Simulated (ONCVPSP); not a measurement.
## Ta ONCV: all-electron and pseudo phase curves

ONCVPSP 4.0.1 input, shortened (lines: element, Z, core and valence counts, functional; n l f; lmax; l rc ep ncon nbas qcut; lloc lpopt rc5 dvloc0; l nproj debl; icmod fcfact rcfact), PBE, fully relativistic:

```
  Ta 73.00   10    5        4      upf
    1    0    2.00
    2    0    2.00
    2    1    6.00
    3    0    2.00
    3    1    6.00
    3    2   10.00
    4    0    2.00
    4    1    6.00
    4    2   10.00
    4    3   14.00
    5    0    2.00
    5    1    6.00
    5    2    3.00
    6    0    1.00
    6    1    1.00
    2
    0    2.00    0.00    5   10    6.70
    1    1.80    0.00    4    9    6.10
    2    2.20    0.00    4    9    7.60
    4    5    1.60    3.00
    0    3    2.10
    1    2    2.70
    2    2    0.80
    1    0.60    0.00
```

Open shells are filled in proportion to 2j + 1.

The phase is arctan(r·R′/R) of the radial function R(r), unwrapped; energies in Ha, scanned from -4 to 5 Ha. A pole is an energy at which the radial function vanishes at the test radius. The pseudo phase is shifted by a multiple of π to meet the all-electron one at the reference energy, and phase errors are pseudo minus all-electron; the curves can meet again beyond the range given. Levels narrower than the energy grid can be missing from the lists of poles.

```json
{"channel": "s", "radius (bohr)": "2.03", "reference energy (Ha)": "-0.24", "poles, all-electron": "-2.58, 3.62", "poles, pseudo": "-2.58, 3.62", "unbroken range about the reference energy with phases within 0.05 rad": "the whole range", "phase error 1 Ha above the reference energy (rad)": "+0.000"}
{"channel": "p3/2", "radius (bohr)": "1.83", "reference energy (Ha)": "-0.07", "poles, all-electron": "-0.70", "poles, pseudo": "-0.70", "unbroken range about the reference energy with phases within 0.05 rad": "the whole range", "phase error 1 Ha above the reference energy (rad)": "-0.000"}
{"channel": "p1/2", "radius (bohr)": "1.83", "reference energy (Ha)": "-0.09", "poles, all-electron": "-1.22", "poles, pseudo": "-1.22", "unbroken range about the reference energy with phases within 0.05 rad": "the whole range", "phase error 1 Ha above the reference energy (rad)": "-0.001"}
{"channel": "d5/2", "radius (bohr)": "2.23", "reference energy (Ha)": "-0.17", "poles, all-electron": "0.55", "poles, pseudo": "0.55", "unbroken range about the reference energy with phases within 0.05 rad": "the whole range", "phase error 1 Ha above the reference energy (rad)": "+0.000"}
{"channel": "d3/2", "radius (bohr)": "2.23", "reference energy (Ha)": "-0.19", "poles, all-electron": "0.47", "poles, pseudo": "0.47", "unbroken range about the reference energy with phases within 0.05 rad": "the whole range", "phase error 1 Ha above the reference energy (rad)": "+0.000"}
```

Phases in the s channel:

```csv
E (Ha),all-electron,pseudo
-3.98,1.274,1.274
-3.50,1.182,1.182
-3.02,0.540,0.540
-2.54,-1.602,-1.602
-2.06,-1.777,-1.777
-1.58,-1.877,-1.877
-1.10,-1.997,-1.997
-0.62,-2.203,-2.203
-0.14,-2.676,-2.675
0.34,-3.571,-3.571
0.82,-4.154,-4.154
1.30,-4.396,-4.396
1.78,-4.518,-4.518
2.26,-4.592,-4.592
2.74,-4.643,-4.643
3.22,-4.683,-4.683
3.70,-4.718,-4.718
4.18,-4.750,-4.750
4.66,-4.782,-4.783
```

Cost: the ONCVPSP run behind this needed 6.5 s (wall time) on one thread (processor not recorded).
